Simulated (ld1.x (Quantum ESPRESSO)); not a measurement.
**Pseudopotential generation for Ca (Z = 20): TM, LDA (PZ), scalar-relativistic.**

Input for ld1.x (Quantum ESPRESSO) 7.5:

```
&input
   title='Ca', zed=20., rel=1, dft='PZ', iswitch=3,
   config='[Ar] 3d0 4s1 4p1',
   nld=3, rlderiv=3.65, eminld=-2.0, emaxld=5.0, deld=0.02
 /
 &inputp
   pseudotype=2, tm=.true., lloc=2,
   nlcc=.true., new_core_ps=.true.,
   file_pseudopw='Ca.UPF', file_wfcaegen='ae.wfc', file_wfcncgen='nc.wfc', file_beta='beta', file_chi='chi'
 /
3
4S  1  0   1.00   0.00  2.80  2.80  0.0
4P  2  1   1.00   0.00  3.35  3.35  0.0
3D  3  2   0.00   0.00  3.25  3.25  0.0
 &test
   configts(1)='3d0 4s1 4p1'
 /
```

Command:

```bash
ld1.x < Ca.in > Ca.out
```

Resulting log (shortened: banner, matrices, multipoles, cross overlaps and the repeated all-electron block are left out):

```
Program LD1 v.7.5
     --------------------------- All-electron run ----------------------------

     Ca
     scalar relativistic calculation

     atomic number is 20.00
     dft =PZ   lsd =0 sic =0 latt =0  beta=0.20 tr2=1.0E-14
     Exchange-correlation= PZ
                           (   1   1   0   0   0   0   0)
     mesh =1169 r(mesh) =  99.90979 a.u. xmin = -7.00 dx = 0.01250
     1 Ry =  13.60569312 eV, c = 137.03599908

     n l     nl                  e(Ry)          e(Ha)          e(eV)
     1 0     1S 1( 2.00)      -289.5415      -144.7708     -3939.4134
     2 0     2S 1( 2.00)       -30.4663       -15.2332      -414.5153
     2 1     2P 1( 6.00)       -24.6939       -12.3470      -335.9779
     3 0     3S 1( 2.00)        -3.5417        -1.7709       -48.1873
     3 1     3P 1( 6.00)        -2.1551        -1.0776       -29.3217
     3 2     3D 1( 0.00)        -0.2377        -0.1188        -3.2335
     4 0     4S 1( 1.00)        -0.3343        -0.1671        -4.5483
     4 1     4P 1( 1.00)        -0.1462        -0.0731        -1.9888

     final scf error:  3.8E-15 reached in  22 iterations

     Etot =   -1357.194755 Ry,    -678.597378 Ha,  -18465.575351 eV

     Ekin =    1365.561790 Ry,     682.780895 Ha,   18579.414660 eV
     Encl =   -3224.881185 Ry,   -1612.440593 Ha,  -43876.743764 eV
     Eh   =     570.644339 Ry,     285.322169 Ha,    7764.011753 eV
     Exc  =     -68.519699 Ry,     -34.259850 Ha,    -932.258000 eV

     normalization and overlap integrals

     s(1S/1S) =  1.000000  <r> =   0.0770  <r2> =    0.0080  r(max) =   0.0506
     s(2S/2S) =  1.000000  <r> =   0.3655  <r2> =    0.1583  r(max) =   0.3025
     s(2P/2P) =  1.000000  <r> =   0.3284  <r2> =    0.1335  r(max) =   0.2477
     s(3S/3S) =  1.000000  <r> =   1.1575  <r2> =    1.5485  r(max) =   0.9918
     s(3P/3P) =  1.000000  <r> =   1.2710  <r2> =    1.9091  r(max) =   1.0427
     s(3D/3D) =  1.000000  <r> =   2.1553  <r2> =    6.3554  r(max) =   1.2577
     s(4S/4S) =  1.000000  <r> =   3.8763  <r2> =   17.2527  r(max) =   3.2520
     s(4P/4P) =  1.000000  <r> =   5.1473  <r2> =   30.6947  r(max) =   4.2282

     ------------------------ End of All-electron run ------------------------

     --------------------- Generating NC pseudopotential ---------------------

      Generating local pot.: lloc=2, matching radius rcloc =   3.2500

      Computing core charge for nlcc:

       r > 2.44 : true rho core
      Core charge pseudized with two Bessel functions
      Integrated core pseudo-charge :   4.64

      Wfc   4S  rcut= 2.799  Using Troullier-Martins method

      Wfc   4P  rcut= 3.334  Using Troullier-Martins method

     ------------------- End of pseudopotential generation -------------------

     Computing logarithmic derivative in   3.66210
     Computing logarithmic derivative in   3.66210
     Computing the partial wave expansion
     R is outside the sphere for l=    0 j= 0.00
     R is outside the sphere for l=    1 j= 0.00
       no projector for channel:   2

     ---------------------- Testing the pseudopotential ----------------------

     Ca
     scalar relativistic calculation

     atomic number is 20.00   valence charge is  2.00
     dft =PZ   lsd =0 sic =0 latt =0  beta=0.20 tr2=1.0E-14
     mesh =1169 r(mesh) =  99.90979 xmin = -7.00 dx = 0.01250

     n l     nl             e AE (Ry)        e PS (Ry)    De AE-PS (Ry)
     3 2     3D   1( 0.00)       -0.23766       -0.23766        0.00000
     1 0     4S   1( 1.00)       -0.33429       -0.33429        0.00000
     2 1     4P   1( 1.00)       -0.14617       -0.14617       -0.00000

     eps = 1.8E-15  iter =  3

     Etot =   -1357.194755 Ry,    -678.597378 Ha,  -18465.575351 eV
     Etotps =    -5.110502 Ry,      -2.555251 Ha,     -69.531923 eV

     Ekin =       0.386347 Ry,       0.193174 Ha,       5.256525 eV
     Encl =      -2.105596 Ry,      -1.052798 Ha,     -28.648088 eV
     Ehrt =       0.801504 Ry,       0.400752 Ha,      10.905015 eV
     Ecxc =      -4.513399 Ry,      -2.256700 Ha,     -61.407923 eV
     (Ecc =      -3.937999 Ry,      -1.969000 Ha,     -53.579208 eV)
     Epseu=       0.320641 Ry,       0.160321 Ha,       4.362547 eV

     ---------------------- End of pseudopotential test ----------------------
```

Note: ghost state, extra bound levels that the all-electron valence spectrum of the same l lacks: s at -28.6 eV. A true bound ghost makes a file unfit for plane-wave use.

Generation and configuration tests took about 1.4 s on one core of a shared server CPU.
